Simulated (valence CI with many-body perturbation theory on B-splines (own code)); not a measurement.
The numbers below are computed, except where a source is named.
## Level structure of Bk XLVIII

Level of theory: relativistic CI+MBPT: four valence electrons over a frozen Dirac-Fock core [Kr] 4d10, radial functions for each j: 8 s, 8 p, 9 d, 9 f, 6 g, 3 h, 2 i, with the one-electron correlation potential Σ1, the two-electron term Σ2, the three-electron term Σ3, Breit, model QED; selected CI, second order for the rest, scaled by the run's own slope (own B-spline code, finite nucleus).

The last digits are not significant, and no measured levels were compared; by estimate large intervals hold to a few tenths of a per cent, small ones and those within an open d or f shell to about a per cent. Core correlation moves these levels by up to 11000 cm⁻¹, and in measured spectra 5 to 20 % of such shifts remained as error; rates that hang on mixing are uncertain with them. Only levels of the ground parity were solved; by the run's estimate the other parity begins above the list, which can be wrong where configurations are misplaced.

Levels 1 to 45 of 64, with energies above the lowest level, (4f5/2^4) J=4. "Leading %" is the weight of the configuration and term that name the level; weights of strongly mixed levels are sums over their largest components and can fall short. In the jj column 3d3/2^4 stands for four electrons in 3d with j = 3/2.

```
No.  Configuration  Term   J  E (cm⁻¹)  Leading %  Second component               Leading jj
  1            4f4    5I   4         0         42       38 % 4f4 3H           4f5/2^4 (94 %)
  2            4f4    3F   2     48526         37       17 % 4f4 3D           4f5/2^4 (98 %)
  3            4f4    5I   5    125620         71       24 % 4f4 3H     4f5/2^3 4f7/2 (95 %)
  4            4f4    3P   0    149300         58       31 % 4f4 5D           4f5/2^4 (96 %)
  5            4f4    5I   4    155090         34       20 % 4f4 3G     4f5/2^3 4f7/2 (92 %)
  6            4f4    5F   1    165140         61       33 % 4f4 3D     4f5/2^3 4f7/2 (98 %)
  7            4f4    3K   6    166880         41       34 % 4f4 5I     4f5/2^3 4f7/2 (89 %)
  8            4f4    3L   7    176200         36       35 % 4f4 3K     4f5/2^3 4f7/2 (94 %)
  9            4f4    3G   3    178580         44       26 % 4f4 5F     4f5/2^3 4f7/2 (98 %)
 10            4f4    5G   2    181810         41       15 % 4f4 3D     4f5/2^3 4f7/2 (98 %)
 11            4f4    3M   8    182200         32       26 % 4f4 1L     4f5/2^3 4f7/2 (97 %)
 12            4f4    5G   3    187790         40       30 % 4f4 3F     4f5/2^3 4f7/2 (98 %)
 13            4f4    3P   2    197760         30       23 % 4f4 5S     4f5/2^3 4f7/2 (94 %)
 14            4f4    3G   5    216490         25       23 % 4f4 3I     4f5/2^3 4f7/2 (93 %)
 15            4f4    3F   4    244450         26       21 % 4f4 1G     4f5/2^3 4f7/2 (90 %)
 16            4f4    5D   1    265930         63       37 % 4f4 3P     4f5/2^3 4f7/2 (97 %)
 17            4f4    5I   6    279120         54       28 % 4f4 3K   4f5/2^2 4f7/2^2 (87 %)
 18            4f4    5G   4    280630         25       17 % 4f4 3H     4f5/2^3 4f7/2 (77 %)
 19            4f4    3H   6    290440         31       25 % 4f4 3K     4f5/2^3 4f7/2 (84 %)
 20            4f4    5I   7    301510         51       35 % 4f4 3L   4f5/2^2 4f7/2^2 (90 %)
 21            4f4    3G   5    303310         26       25 % 4f4 5G     4f5/2^3 4f7/2 (68 %)
 22            4f4    5D   2    306500         39       14 % 4f4 3F     4f5/2^3 4f7/2 (67 %)
 23            4f4    5D   3    308180         28       23 % 4f4 3F     4f5/2^3 4f7/2 (74 %)
 24            4f4    3M   8    312930         39       31 % 4f4 5I   4f5/2^2 4f7/2^2 (92 %)
 25            4f4    3H   4    319480         28       20 % 4f4 5G   4f5/2^2 4f7/2^2 (95 %)
 26            4f4    3I   5    324640         18       17 % 4f4 3G   4f5/2^2 4f7/2^2 (89 %)
 27            4f4    5F   2    327200         54       32 % 4f4 1D   4f5/2^2 4f7/2^2 (96 %)
 28            4f4    3G   3    329790         45       27 % 4f4 5F   4f5/2^2 4f7/2^2 (97 %)
 29            4f4    3P   1    338720         62       24 % 4f4 5F   4f5/2^2 4f7/2^2 (97 %)
 30            4f4    5S   2    344030         34       24 % 4f4 1D   4f5/2^2 4f7/2^2 (85 %)
 31            4f4    3M   9    345350         72       28 % 4f4 3L  4f5/2^2 4f7/2^2 (100 %)
 32            4f4    3L   8    348410         62       33 % 4f4 1L   4f5/2^2 4f7/2^2 (98 %)
 33            4f4    3F   4    351830         45       17 % 4f4 5F   4f5/2^2 4f7/2^2 (95 %)
 34            4f4    3P   0    356420         91        9 % 4f4 5D   4f5/2^2 4f7/2^2 (98 %)
 35            4f4    3H   5    358050         43       21 % 4f4 3I   4f5/2^2 4f7/2^2 (90 %)
 36            4f4    3F   2    360840         39       28 % 4f4 5G   4f5/2^2 4f7/2^2 (96 %)
 37            4f4    3I   6    361120         53       29 % 4f4 3H   4f5/2^2 4f7/2^2 (96 %)
 38            4f4    3I   7    371510         41       32 % 4f4 1K   4f5/2^2 4f7/2^2 (95 %)
 39            4f4    3D   3    372550         38       38 % 4f4 3F   4f5/2^2 4f7/2^2 (86 %)
 40            4f4    3H   4    375330         23       21 % 4f4 1G   4f5/2^2 4f7/2^2 (76 %)
 41            4f4    3H   6    378240         34       33 % 4f4 1I   4f5/2^2 4f7/2^2 (87 %)
 42            4f4    1N  10    388090         50       50 % 4f4 3M   4f5/2^2 4f7/2^2 (95 %)
 43            4f4    3H   4    396610         39       26 % 4f4 3F   4f5/2^2 4f7/2^2 (98 %)
 44            4f4    3K   6    401770         39       34 % 4f4 5G   4f5/2^2 4f7/2^2 (91 %)
 45            4f4    3I   5    406130         30       25 % 4f4 3H   4f5/2^2 4f7/2^2 (81 %)
```

Where two levels of one J and parity lie close, their mixing, g and order are uncertain.

The ionisation energy to 4f3 4I°_9/2 of the next ion comes out as 2438.9 eV (NIST: 2410 ± 120 eV (theoretical)). All 64 levels together are meant to be complete up to 499220 cm⁻¹.

Timing: the run behind this needed 4.8 min on one thread of Intel Xeon at 2.3 GHz. The host was shared with other jobs, which can slow a run.
